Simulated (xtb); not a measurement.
diarsenic (As2), singlet, at a GFN2-xTB geometry; GFN2-xTB with ALPB(water) (xtb).

A correct input:

xtb was given this input:
```
$ xtb mol.xyz --gfn 2 --chrg 0 --uhf 0 --alpb water --json

# file mol.xyz
2

As    -0.00000000    -0.00000000    -1.04699221
As     0.00000000     0.00000000     1.04699221
```

It converges to -4.72960 Eh.

Edit:
```diff
-As    -0.00000000    -0.00000000    -1.04699221
+Asx   -0.00000000   -0.00000000   -1.04699221
```

What does the program do after this edit?

The element symbol of atom 1 was typed as Asx. The program accepts it and gives the same energy as the correct input, -4.72960 Eh, so here the slip does no harm.

Edit:
```diff
-$ xtb mol.xyz --gfn 2 --chrg 0 --uhf 0 --alpb water --json
+$ xtb mol.xyz --gfn 2 --chrg 0 --uhf 0 --alpb water --gnf2 --json
```

Predict the outcome of the edited job.

An option is misspelt. The program ignores the option; the run is otherwise unchanged.

Edit:
```diff
-$ xtb mol.xyz --gfn 2 --chrg 0 --uhf 0 --alpb water --json
+$ xtb mol.xyz --gfn 2 --chrg 0 --uhf 0 --json
 # file mol.xyz
-2
+1
```

What happens when this is run?

The first line of the XYZ file counts one atom too few. The run ends without an error, but with the wrong result: -2.23943 Eh against -4.72960 Eh for the correct input (2.49 Eh). Signs: gap 0.00 eV in place of 2.73 eV; gradient norm 0.000 Eh/bohr in place of 0.001 Eh/bohr.

Edit:
```diff
-As    -0.00000000    -0.00000000    -1.04699221
-As     0.00000000     0.00000000     1.04699221
+As   -0.00000000   -0.00000000   -1.97852853
+As    0.00000000    0.00000000    1.97852853
```

Predict the outcome of the edited job.

Coordinates in bohr were typed where the program reads ångström. The run ends without an error, but with the wrong result: -4.50572 Eh against -4.72960 Eh for the correct input (140.5 kcal/mol). Signs: gap 0.07 eV in place of 2.73 eV; gradient norm 0.032 Eh/bohr in place of 0.001 Eh/bohr.
